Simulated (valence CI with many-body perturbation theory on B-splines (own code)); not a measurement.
Lr XC in brief

Computed by relativistic CI+MBPT: four valence electrons over a frozen Dirac-Fock core [Ne], radial functions for each j: 11 s, 11 p, 10 d, 8 f, 5 g, 2 h, with the one-electron correlation potential Σ1, the two-electron term Σ2, the three-electron term Σ3, Breit, model QED; selected CI, second order for the rest, scaled by the run's own slope (own B-spline code, finite nucleus).

The last digits are not significant, and no measured levels were compared; by estimate large intervals hold to a few tenths of a per cent, small ones and those within an open d or f shell to about a per cent. Among the levels kept, up to 660 cm⁻¹ of a level comes from second order outside the variational space, and about a tenth of that is noise between levels of different J, which matters for small intervals.

Levels are named by their leading jj configuration (3d3/2^4 stands for four electrons in 3d with j = 3/2), which in mixed levels can hold well under half, so a name can repeat and another be missing.

Rates and lifetimes use the calculated energies. Strong lines usually hold to 10 to 20 %, long lifetimes can be off by a factor of two.

**Question.** What is the ground level?

**Answer.** (3s^2 3p1/2^2) J=0, composition 67 % 3s²3p² ³P + 33 % 3s²3p² ¹S.

**Question.** Name the longest-lived excited levels whose lifetime is computed, and their main decay.

**Answer.** (3s^2 3p1/2 3p3/2) J=2 at 1878.3 eV lives 313 ps, mostly by E2 to (3s^2 3p1/2^2) J=0.

**Question.** Where does the other parity begin?

**Answer.** At (3s 3p1/2^2 3p3/2) J=2, 2163.5 eV.

**Question.** What is the ionisation energy?

**Answer.** 15349 eV; NIST lists 15300 ± 300 eV (theoretical).

**Question.** How well does LS coupling describe the low levels?

**Answer.** Among the lowest 20 levels the leading LS term, summed over configurations, holds 58 % on average. For single configurations the figures are 53 % in LS and 91 % in jj coupling. Terms mix most in the J = 2 level at 2925.9 eV, where the leading one holds 26 %.

Cost: a run of the calculation behind this took 1.9 min on one thread of Arm Neoverse V2. The host was shared with other jobs, which can slow a run.
